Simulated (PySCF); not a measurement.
PySCF job for 1,2-difluorocyclobutene (C4H4F2), SMILES FC1=C(F)CC1, PBE/def2-TZVP. Geometry: B3LYP-D3(BJ)/def2-SVP.

```python
import numpy as np
from pyscf import gto, scf, dft, lo
from pyscf.data import radii
from pyscf.prop.polarizability import rks as pol

mol = gto.M(
    atom='''
    F    -1.60803806   -0.00000000   -1.12950895
    C    -0.66936535    0.00000000   -0.19557385
    C     0.66936535    0.00000000   -0.19557387
    F     1.60803804   -0.00000000   -1.12950899
    C     0.78824036    0.00000000    1.30611578
    C    -0.78824033    0.00000000    1.30611580
    H     1.24152084   -0.90022661    1.75116456
    H     1.24152084    0.90022660    1.75116456
    H    -1.24152079    0.90022661    1.75116458
    H    -1.24152080   -0.90022661    1.75116458
    ''',
    basis='def2-TZVP',
    charge=0,
    spin=0,
    symmetry=True,
    max_memory=1600,
    verbose=4,
)
mf = dft.RKS(mol, xc='pbe').density_fit(auxbasis='def2-universal-jkfit')
mf.grids.level = 3
mf.conv_tol = 1e-10
mf.max_cycle = 100
mf.kernel()
mf.analyze()

# [left out here: the lines that compute and print the populations, bond orders and multipoles]
```

It prints:

```
PySCF version 2.14.0

[INPUT] verbose = 4
[INPUT] num. atoms = 10
[INPUT] num. electrons = 46
[INPUT] charge = 0
[INPUT] spin (= nelec alpha-beta = 2S) = 0
[INPUT] symmetry True subgroup None
[INPUT] Mole.unit = angstrom
[INPUT] Symbol           X                Y                Z      unit          X                Y                Z       unit  Magmom
[INPUT]  1 F     -1.608038060000   0.000000000000  -1.129508950000 AA   -3.038751531277   0.000000000000  -2.134462570745 Bohr   0.0
[INPUT]  2 C     -0.669365350000   0.000000000000  -0.195573850000 AA   -1.264917188774   0.000000000000  -0.369581013627 Bohr   0.0
[INPUT]  3 C      0.669365350000   0.000000000000  -0.195573870000 AA    1.264917188774   0.000000000000  -0.369581051421 Bohr   0.0
[INPUT]  4 F      1.608038040000   0.000000000000  -1.129508990000 AA    3.038751493482   0.000000000000  -2.134462646334 Bohr   0.0
[INPUT]  5 C      0.788240360000   0.000000000000   1.306115780000 AA    1.489558400729   0.000000000000   2.468201111173 Bohr   0.0
[INPUT]  6 C     -0.788240330000   0.000000000000   1.306115800000 AA   -1.489558344037   0.000000000000   2.468201148967 Bohr   0.0
[INPUT]  7 H      1.241520840000  -0.900226610000   1.751164560000 AA    2.346134365540  -1.701181742946   3.309221417444 Bohr   0.0
[INPUT]  8 H      1.241520840000   0.900226600000   1.751164560000 AA    2.346134365540   1.701181724048   3.309221417444 Bohr   0.0
[INPUT]  9 H     -1.241520790000   0.900226610000   1.751164580000 AA   -2.346134271054   1.701181742946   3.309221455239 Bohr   0.0
[INPUT] 10 H     -1.241520800000  -0.900226610000   1.751164580000 AA   -2.346134289951  -1.701181742946   3.309221455239 Bohr   0.0

nuclear repulsion = 227.978032414099
point group symmetry = C2v
symmetry origin: [ 3.69729033e-09 -4.10810033e-10 -8.21619970e-10]
symmetry axis x: [ 1.00000000e+00 -5.47819434e-11 -2.21130525e-08]
symmetry axis y: [-5.47819507e-11 -1.00000000e+00 -3.30913423e-10]
symmetry axis z: [-2.21130525e-08  3.30913428e-10 -1.00000000e+00]
num. orbitals of irrep A1 = 69
num. orbitals of irrep A2 = 36
num. orbitals of irrep B1 = 69
num. orbitals of irrep B2 = 36
number of shells = 82
number of NR pGTOs = 308
number of NR cGTOs = 210
basis = def2-TZVP
ecp = {}


[settings echo left out]
init E= -354.940587273439
HOMO (B2) = -0.259116020875806  LUMO (A2) = -0.0397428643562104  gap/eV = 5.96945
cycle= 1 E= -354.144591926361  delta_E= 0.796  |g|= 0.612  |ddm|= 3.14
HOMO (B2) = -0.171222459230587  LUMO (A2) = 0.0181172523105891  gap/eV = 5.15220
cycle= 2 E= -354.046115305504  delta_E= 0.0985  |g|= 0.999  |ddm|= 2.07
HOMO (B2) = -0.200858572118991  LUMO (A2) = 0.00523742178789122  gap/eV = 5.60816
cycle= 3 E= -354.206980963045  delta_E= -0.161  |g|= 0.147  |ddm|= 1.43
HOMO (B2) = -0.214452170155037  LUMO (A2) = -0.0087460803252925  gap/eV = 5.59755
cycle= 4 E= -354.210209830237  delta_E= -0.00323  |g|= 0.0667  |ddm|= 0.145
HOMO (B2) = -0.211926024934343  LUMO (A2) = -0.00561892115726886  gap/eV = 5.61390
cycle= 5 E= -354.211140458639  delta_E= -0.000931  |g|= 0.0106  |ddm|= 0.0597
HOMO (B2) = -0.210641059163448  LUMO (A2) = -0.00432499791248775  gap/eV = 5.61415
cycle= 6 E= -354.211161251551  delta_E= -2.08e-05  |g|= 0.00458  |ddm|= 0.0159
HOMO (B2) = -0.211126853392562  LUMO (A2) = -0.00484545060973846  gap/eV = 5.61320
cycle= 7 E= -354.211166292578  delta_E= -5.04e-06  |g|= 0.000166  |ddm|= 0.00574
HOMO (B2) = -0.211108934070818  LUMO (A2) = -0.00482882440672028  gap/eV = 5.61317
cycle= 8 E= -354.211166297509  delta_E= -4.93e-09  |g|= 4.3e-05  |ddm|= 0.000269
HOMO (B2) = -0.211112415342807  LUMO (A2) = -0.00483177665202594  gap/eV = 5.61318
cycle= 9 E= -354.211166297893  delta_E= -3.84e-10  |g|= 5.32e-06  |ddm|= 6.12e-05
HOMO (B2) = -0.211112462439456  LUMO (A2) = -0.00483170668323568  gap/eV = 5.61319
cycle= 10 E= -354.211166297898  delta_E= -4.89e-12  |g|= 6.24e-07  |ddm|= 6.94e-06
HOMO (B2) = -0.211112540783655  LUMO (A2) = -0.00483180879066297  gap/eV = 5.61318
Extra cycle  E= -354.211166297898  delta_E= -1.14e-13  |g|= 4.25e-07  |ddm|= 1.28e-06
converged SCF energy = -354.211166297898
**** SCF Summaries ****
Total Energy =                        -354.211166297898103
Nuclear Repulsion Energy =             227.978032414098607
One-electron Energy =                 -938.532261277621501
Two-electron Energy =                  356.343062565624791
Two-electron Coulomb Energy =          400.065196766996166
DFT Exchange-Correlation Energy =      -43.722134201371354
HOMO-LUMO gap [eV] =                     5.613184626749477
Wave-function symmetry = A1
occupancy for each irrep:     A1   A2   B1   B2
                              10    2    8    3
**** MO energy ****
MO #1 (B1 #1), energy= -24.2830313423207 occ= 2
MO #2 (A1 #1), energy= -24.2830180877829 occ= 2
MO #3 (A1 #2), energy= -9.96672508344266 occ= 2
MO #4 (B1 #2), energy= -9.96612781682807 occ= 2
MO #5 (A1 #3), energy= -9.91241123945358 occ= 2
MO #6 (B1 #3), energy= -9.91235202199772 occ= 2
[...]
pop of  1 C 2px           0.89458
pop of  1 C 2py           1.07521
pop of  1 C 2pz           0.84984
pop of  1 C 3px           0.00947
pop of  1 C 3py           0.00246
pop of  1 C 3pz           0.00882
pop of  1 C 4px           0.00122
pop of  1 C 4py           0.00015
pop of  1 C 4pz           0.00022
pop of  1 C 3dxy          0.00376
pop of  1 C 3dyz          0.00150
pop of  1 C 3dz^2         0.00290
pop of  1 C 3dxz          0.00104
pop of  1 C 3dx2-y2       0.00249
pop of  1 C 4dxy          0.00008
pop of  1 C 4dyz          0.00018
pop of  1 C 4dz^2         0.00033
pop of  1 C 4dxz          0.00086
pop of  1 C 4dx2-y2       0.00034
pop of  1 C 4f-3          0.00046
pop of  1 C 4f-2          0.00024
pop of  1 C 4f-1          0.00016
pop of  1 C 4f+0          0.00046
pop of  1 C 4f+1          0.00064
pop of  1 C 4f+2          0.00074
pop of  1 C 4f+3          0.00083
pop of  2 C 1s            1.99986
pop of  2 C 2s            0.93408
pop of  2 C 3s            0.00695
pop of  2 C 4s            0.00078
pop of  2 C 5s            0.00017
pop of  2 C 2px           0.89458
pop of  2 C 2py           1.07521
pop of  2 C 2pz           0.84984
pop of  2 C 3px           0.00947
pop of  2 C 3py           0.00246
pop of  2 C 3pz           0.00882
pop of  2 C 4px           0.00122
pop of  2 C 4py           0.00015
pop of  2 C 4pz           0.00022
pop of  2 C 3dxy          0.00376
pop of  2 C 3dyz          0.00150
pop of  2 C 3dz^2         0.00290
pop of  2 C 3dxz          0.00104
pop of  2 C 3dx2-y2       0.00249
pop of  2 C 4dxy          0.00008
pop of  2 C 4dyz          0.00018
pop of  2 C 4dz^2         0.00033
pop of  2 C 4dxz          0.00086
pop of  2 C 4dx2-y2       0.00034
pop of  2 C 4f-3          0.00046
pop of  2 C 4f-2          0.00024
pop of  2 C 4f-1          0.00016
pop of  2 C 4f+0          0.00046
pop of  2 C 4f+1          0.00064
pop of  2 C 4f+2          0.00074
pop of  2 C 4f+3          0.00083
pop of  3 F 1s            1.99995
pop of  3 F 2s            1.81912
pop of  3 F 3s            0.00454
pop of  3 F 4s            0.00067
pop of  3 F 5s            0.00002
pop of  3 F 2px           1.73926
pop of  3 F 2py           1.90157
pop of  3 F 2pz           1.74138
pop of  3 F 3px           0.00261
pop of  3 F 3py           0.00194
pop of  3 F 3pz           0.00257
pop of  3 F 4px           0.00014
pop of  3 F 4py           0.00014
pop of  3 F 4pz           0.00013
pop of  3 F 3dxy          0.00073
pop of  3 F 3dyz          0.00072
pop of  3 F 3dz^2         0.00121
pop of  3 F 3dxz          0.00331
pop of  3 F 3dx2-y2       0.00117
pop of  3 F 4dxy          0.00005
pop of  3 F 4dyz          0.00006
pop of  3 F 4dz^2         0.00011
pop of  3 F 4dxz          0.00039
pop of  3 F 4dx2-y2       0.00013
pop of  3 F 4f-3          0.00002
pop of  3 F 4f-2          0.00005
pop of  3 F 4f-1          0.00001
pop of  3 F 4f+0          0.00003
pop of  3 F 4f+1          0.00012
pop of  3 F 4f+2          0.00012
pop of  3 F 4f+3          0.00003
pop of  4 C 1s            1.99985
pop of  4 C 2s            1.02292
pop of  4 C 3s            0.00260
pop of  4 C 4s            0.00092
pop of  4 C 5s            0.00005
pop of  4 C 2px           1.00480
pop of  4 C 2py           1.13563
pop of  4 C 2pz           1.02800
pop of  4 C 3px           0.00307
pop of  4 C 3py           0.00234
pop of  4 C 3pz           0.00334
pop of  4 C 4px           0.00022
pop of  4 C 4py           0.00058
pop of  4 C 4pz           0.00068
pop of  4 C 3dxy          0.00049
pop of  4 C 3dyz          0.00154
pop of  4 C 3dz^2         0.00143
pop of  4 C 3dxz          0.00082
pop of  4 C 3dx2-y2       0.00166
pop of  4 C 4dxy          0.00024
pop of  4 C 4dyz          0.00016
pop of  4 C 4dz^2         0.00019
pop of  4 C 4dxz          0.00034
pop of  4 C 4dx2-y2       0.00020
pop of  4 C 4f-3          0.00001
pop of  4 C 4f-2          0.00041
pop of  4 C 4f-1          0.00003
pop of  4 C 4f+0          0.00068
pop of  4 C 4f+1          0.00010
pop of  4 C 4f+2          0.00021
pop of  4 C 4f+3          0.00072
pop of  5 C 1s            1.99985
pop of  5 C 2s            1.02292
pop of  5 C 3s            0.00260
pop of  5 C 4s            0.00092
pop of  5 C 5s            0.00005
pop of  5 C 2px           1.00480
pop of  5 C 2py           1.13563
pop of  5 C 2pz           1.02800
pop of  5 C 3px           0.00307
pop of  5 C 3py           0.00234
pop of  5 C 3pz           0.00334
pop of  5 C 4px           0.00022
pop of  5 C 4py           0.00058
pop of  5 C 4pz           0.00068
pop of  5 C 3dxy          0.00049
pop of  5 C 3dyz          0.00154
pop of  5 C 3dz^2         0.00143
pop of  5 C 3dxz          0.00082
pop of  5 C 3dx2-y2       0.00166
pop of  5 C 4dxy          0.00024
pop of  5 C 4dyz          0.00016
pop of  5 C 4dz^2         0.00019
pop of  5 C 4dxz          0.00034
pop of  5 C 4dx2-y2       0.00020
pop of  5 C 4f-3          0.00001
pop of  5 C 4f-2          0.00041
pop of  5 C 4f-1          0.00003
pop of  5 C 4f+0          0.00068
pop of  5 C 4f+1          0.00010
pop of  5 C 4f+2          0.00021
pop of  5 C 4f+3          0.00072
pop of  6 H 1s            0.87347
pop of  6 H 2s            0.00437
pop of  6 H 3s            0.00263
pop of  6 H 2px           0.00021
pop of  6 H 2py           0.00045
pop of  6 H 2pz           0.00020
pop of  7 H 1s            0.87347
pop of  7 H 2s            0.00437
pop of  7 H 3s            0.00263
pop of  7 H 2px           0.00021
pop of  7 H 2py           0.00045
pop of  7 H 2pz           0.00020
pop of  8 H 1s            0.87347
pop of  8 H 2s            0.00437
pop of  8 H 3s            0.00263
pop of  8 H 2px           0.00021
pop of  8 H 2py           0.00045
pop of  8 H 2pz           0.00020
pop of  9 H 1s            0.87347
pop of  9 H 2s            0.00437
pop of  9 H 3s            0.00263
pop of  9 H 2px           0.00021
pop of  9 H 2py           0.00045
pop of  9 H 2pz           0.00020
 [note: PySCF takes these on meta-Lowdin orbitals]
 ** Mulliken atomic charges  **
charge of    0F =     -0.22230
charge of    1C =      0.19917
charge of    2C =      0.19917
charge of    3F =     -0.22230
charge of    4C =     -0.21421
charge of    5C =     -0.21421
charge of    6H =      0.11867
charge of    7H =      0.11867
charge of    8H =      0.11867
charge of    9H =      0.11867
Dipole moment(X, Y, Z, Debye):  0.00000, -0.00000,  2.02910
Mulliken charges [-0.1495  0.1068  0.1068 -0.1495 -0.1652 -0.1652  0.1039  0.1039  0.1039
  0.1039] spin [0. 0. 0. 0. 0. 0. 0. 0. 0. 0.]
lowdin charges [ 0.2248 -0.307  -0.307   0.2248 -0.1877 -0.1877  0.1349  0.1349  0.1349
  0.1349] spin [0. 0. 0. 0. 0. 0. 0. 0. 0. 0.]
meta_lowdin charges [-0.2223  0.1992  0.1992 -0.2223 -0.2142 -0.2142  0.1187  0.1187  0.1187
  0.1187] spin [0. 0. 0. 0. 0. 0. 0. 0. 0. 0.]
IAO charges [-0.2296  0.2085  0.2085 -0.2296 -0.2742 -0.2742  0.1476  0.1476  0.1476
  0.1476] spin [0. 0. 0. 0. 0. 0. 0. 0. 0. 0.]
bond order F1-C2: Mayer 1.125, Wiberg (Lowdin) 1.817
bond order F1-C3: Mayer 0.014, Wiberg (Lowdin) 0.145
bond order C2-C3: Mayer 1.682, Wiberg (Lowdin) 1.806
bond order C2-F4: Mayer 0.014, Wiberg (Lowdin) 0.145
bond order C3-F4: Mayer 1.125, Wiberg (Lowdin) 1.817
bond order C2-C5: Mayer 0.003, Wiberg (Lowdin) 0.406
bond order C3-C5: Mayer 1.082, Wiberg (Lowdin) 1.173
bond order C2-C6: Mayer 1.082, Wiberg (Lowdin) 1.173
bond order C3-C6: Mayer 0.003, Wiberg (Lowdin) 0.406
bond order C5-C6: Mayer 1.045, Wiberg (Lowdin) 1.101
bond order C5-H7: Mayer 0.912, Wiberg (Lowdin) 0.863
bond order C5-H8: Mayer 0.912, Wiberg (Lowdin) 0.863
bond order C6-H9: Mayer 0.912, Wiberg (Lowdin) 0.863
bond order C6-H10: Mayer 0.912, Wiberg (Lowdin) 0.863
dipole / D [ 0.     -0.      2.0291] traceless quadrupole (Buckingham) / D A [[-2.173  -0.      0.    ]
 [-0.      1.7321 -0.    ]
 [ 0.     -0.      0.441 ]]
ESP charges [-0.1463  0.1566  0.1566 -0.1463 -0.2311 -0.2311  0.1104  0.1104  0.1104
  0.1104]
Isotropic polarizability 47.0359501415
Polarizability anisotropy 16.4650857226
```

Self-consistency was reached.
